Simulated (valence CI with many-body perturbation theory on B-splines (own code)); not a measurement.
# E1 line list for Es XVIII

Computed by configuration interaction combined with many-body perturbation theory (CI+MBPT): four valence electrons over a frozen Dirac-Fock core [Xe] 4f14 5d10, radial functions for each j: 8 s, 8 p, 9 d, 9 f, 6 g, 3 h, 2 i, with the one-electron correlation potential Σ1, the two-electron term Σ2, the three-electron term Σ3, Breit, model QED; selected CI, second order for the rest, scaled by the run's own slope (own B-spline code, finite nucleus).

No measured spectrum was set against this ion. As an estimate, terms of the open shell hold to a few per cent of their energy, and close levels can change places; configurations with another count of f electrons can be misplaced by thousands of cm⁻¹. Core correlation moves these levels by up to 20000 cm⁻¹, and in measured spectra 5 to 20 % of such shifts remained as error; rates that hang on mixing are uncertain with them.

Lines 51 to 100 of 220 in falling wavelength, among levels below 33.184 eV, chosen from the strongest by gf and those to the six lowest levels. Wavelengths and rates use the calculated energies, so an error of 2000 cm⁻¹ moves a line at 47.82 nm by 0.96 % and its rate by three times that or more. Electric multipoles are in the length gauge, E1 and E2 with the static RPA response of the core. Weak lines are less certain than strong ones. Lines between different terms over intervals too small for the method are left out, as are lines whose strength nearly cancels. Where a level lies close to another of its J and parity, the split of strength between their lines is uncertain. The highest levels of a list are the least certain.

Levels are named by their leading jj configuration (3d3/2^4 stands for four electrons in 3d with j = 3/2), which in mixed levels can hold well under half, so a name can repeat and another be missing. Letters in brackets count levels of one name in rising energy.

```csv
λ vac (nm),Upper,Lower,A (s⁻¹),S (a.u.) with core polarisation,S without
47.82,(5f5/2^2 5f7/2 6s) J=3 [a],(5f5/2 6s^2 6p1/2) J=3,5.17e+06,1.95e-03,2.84e-03
47.76,(5f5/2^3 6s) J=1,(5f5/2^2 6s^2) J=2,2.50e+08,4.02e-02,5.91e-02
47.73,(5f5/2^2 6s 6p1/2) J=5,(5f5/2 5f7/2 6s^2) J=5,8.92e+07,5.27e-02,7.72e-02
47.71,(5f5/2 5f7/2^2 6s) J=5 [b],(5f7/2^2 6s^2) J=4,3.29e+07,1.94e-02,2.85e-02
47.70,(5f5/2^2 5f7/2 6s) J=4 [a],(5f5/2 6s^2 6p1/2) J=3,6.00e+06,2.89e-03,4.27e-03
47.67,(5f5/2 5f7/2 6s 6p1/2) J=5 [b],(5f7/2^2 6s^2) J=6,4.18e+07,2.46e-02,3.63e-02
47.63,(5f5/2 5f7/2^2 6s) J=6 [b],(5f7/2^2 6s^2) J=6,8.05e+07,5.58e-02,8.21e-02
47.52,(5f5/2^3 6s) J=2 [a],(5f5/2^2 6s^2) J=2,9.06e+06,2.40e-03,3.52e-03
47.48,(5f5/2 5f7/2 6s 6p1/2) J=6 [b],(5f7/2^2 6s^2) J=6,4.27e+07,2.93e-02,4.30e-02
47.47,(5f5/2 5f7/2 6s 6p1/2) J=5 [c],(5f7/2^2 6s^2) J=6,5.68e+07,3.30e-02,4.84e-02
47.46,(5f5/2^2 6s 6p1/2) J=3,(5f5/2 5f7/2 6s^2) J=3,7.90e+05,2.92e-04,3.78e-04
47.30,(5f5/2^2 5f7/2 6s) J=4 [a],(5f5/2 5f7/2 6s^2) J=5,4.46e+04,2.10e-05,3.35e-05
47.16,(5f5/2^2 5f7/2 6s) J=2 [b],(5f5/2 6s^2 6p1/2) J=3,9.81e+05,2.54e-04,4.05e-04
47.15,(5f5/2^2 5f7/2 6s) J=3 [c],(5f5/2 6s^2 6p1/2) J=2,5.17e+07,1.87e-02,2.79e-02
47.08,(5f5/2^2 5f7/2 6s) J=6 [c],(5f5/2 5f7/2 6s^2) J=6,1.58e+08,1.06e-01,1.55e-01
46.99,(5f5/2^2 6s 6p1/2) J=4 [b],(5f5/2 5f7/2 6s^2) J=3,3.22e+07,1.48e-02,2.16e-02
46.95,(5f5/2^2 6s 6p1/2) J=3,(5f5/2 5f7/2 6s^2) J=4,2.85e+07,1.02e-02,1.50e-02
46.94,(5f5/2^2 5f7/2 6s) J=5 [b],(5f5/2 5f7/2 6s^2) J=4,6.46e+07,3.63e-02,5.32e-02
46.93,(5f5/2 5f7/2^2 6s) J=5 [a],(5f5/2 5f7/2 6s^2) J=6,2.23e+07,1.25e-02,1.85e-02
46.70,(5f5/2^2 5f7/2 6s) J=1 [b],(5f5/2 6s^2 6p1/2) J=2,9.75e+07,1.47e-02,2.20e-02
46.61,(5f5/2^2 6s 6p1/2) J=4 [c],(5f5/2 5f7/2 6s^2) J=3,1.31e+05,5.91e-05,1.02e-04
46.58,(5f5/2 5f7/2 6s 6p1/2) J=6 [a],(5f5/2 5f7/2 6s^2) J=6,1.64e+07,1.06e-02,1.56e-02
46.56,(5f5/2^3 6s) J=2 [b],(5f5/2^2 6s^2) J=2,3.23e+08,8.05e-02,1.18e-01
46.50,(5f5/2^2 6s 6p1/2) J=4 [a],(5f5/2^2 6s^2) J=4,3.92e+08,1.75e-01,2.57e-01
46.49,(5f5/2^2 6s 6p1/2) J=4 [b],(5f5/2 5f7/2 6s^2) J=4,2.40e+07,1.07e-02,1.58e-02
46.47,(5f5/2^2 5f7/2 6s) J=2 [c],(5f5/2 5f7/2 6s^2) J=3,6.88e+06,1.70e-03,2.51e-03
46.44,(5f5/2^2 6s 6p1/2) J=3,(5f5/2 6s^2 6p1/2) J=3,3.17e+07,1.10e-02,1.55e-02
46.34,(5f5/2 5f7/2 6s 6p1/2) J=2 [b],(5f5/2 5f7/2 6s^2) J=1,2.70e+08,6.63e-02,9.74e-02
46.30,(5f5/2 5f7/2 6s 6p1/2) J=5 [b],(5f7/2^2 6s^2) J=4,1.99e+07,1.07e-02,1.59e-02
46.16,(5f5/2 5f7/2 6s 6p1/2) J=4 [c],(5f7/2^2 6s^2) J=4,9.42e+07,4.11e-02,6.03e-02
46.12,(5f5/2^2 6s 6p1/2) J=4 [c],(5f5/2 5f7/2 6s^2) J=4,3.77e+07,1.64e-02,2.42e-02
46.12,(5f5/2 5f7/2 6s 6p1/2) J=5 [c],(5f7/2^2 6s^2) J=4,7.13e+07,3.80e-02,5.56e-02
46.11,(5f5/2^2 5f7/2 6s) J=3 [b],(5f5/2 5f7/2 6s^2) J=3,2.02e+06,6.83e-04,1.03e-03
46.05,(5f5/2^2 5f7/2 6s) J=5 [b],(5f5/2 5f7/2 6s^2) J=5,6.64e+06,3.52e-03,5.18e-03
46.03,(5f5/2^2 5f7/2 6s) J=3 [d],(5f5/2 6s^2 6p1/2) J=2,7.39e+07,2.49e-02,3.66e-02
46.01,(5f5/2^2 5f7/2 6s) J=4 [b],(5f5/2 5f7/2 6s^2) J=3,3.71e+07,1.60e-02,2.36e-02
45.99,(5f5/2^2 6s 6p1/2) J=4 [b],(5f5/2 6s^2 6p1/2) J=3,9.05e+05,3.91e-04,6.31e-04
45.98,(5f5/2 5f7/2 6s 6p1/2) J=1,(5f5/2 5f7/2 6s^2) J=1,1.82e+08,2.63e-02,3.85e-02
45.94,(5f5/2^2 5f7/2 6s) J=3 [e],(5f5/2 5f7/2 6s^2) J=2,6.41e+07,2.15e-02,3.15e-02
45.86,(5f5/2^2 5f7/2 6s) J=1 [d],(5f5/2 5f7/2 6s^2) J=2,1.25e+08,1.78e-02,2.61e-02
45.79,(5f5/2 5f7/2 6s 6p1/2) J=5 [a],(5f5/2 5f7/2 6s^2) J=4,9.69e+07,5.05e-02,7.39e-02
45.68,(5f5/2^2 5f7/2 6s) J=3 [c],(5f5/2 5f7/2 6s^2) J=3,2.07e+08,6.81e-02,1.00e-01
45.63,(5f5/2^2 5f7/2 6s) J=3 [b],(5f5/2 5f7/2 6s^2) J=4,2.44e+07,8.00e-03,1.18e-02
45.62,(5f5/2^2 6s 6p1/2) J=4 [c],(5f5/2 6s^2 6p1/2) J=3,1.74e+07,7.32e-03,1.04e-02
45.62,(5f5/2^2 6s 6p1/2) J=4 [b],(5f5/2 5f7/2 6s^2) J=5,1.99e+08,8.38e-02,1.23e-01
45.53,(5f5/2^2 5f7/2 6s) J=4 [b],(5f5/2 5f7/2 6s^2) J=4,4.86e+05,2.04e-04,3.13e-04
45.49,(5f5/2^2 5f7/2 6s) J=2 [c],(5f5/2 6s^2 6p1/2) J=3,9.03e+05,2.10e-04,2.87e-04
45.42,(5f5/2 5f7/2 6s 6p1/2) J=4 [a],(5f5/2 5f7/2 6s^2) J=3,1.38e+08,5.73e-02,8.39e-02
45.27,(5f5/2^2 5f7/2 6s) J=5 [c],(5f5/2 5f7/2 6s^2) J=6,1.35e+08,6.79e-02,9.99e-02
45.26,(5f5/2^2 6s 6p1/2) J=4 [c],(5f5/2 5f7/2 6s^2) J=5,4.50e+07,1.85e-02,2.73e-02
```

Timing: the calculation behind this took 9.9 min on one thread of Intel Xeon at 2.3 GHz. The host was shared with other jobs, which can slow a run.
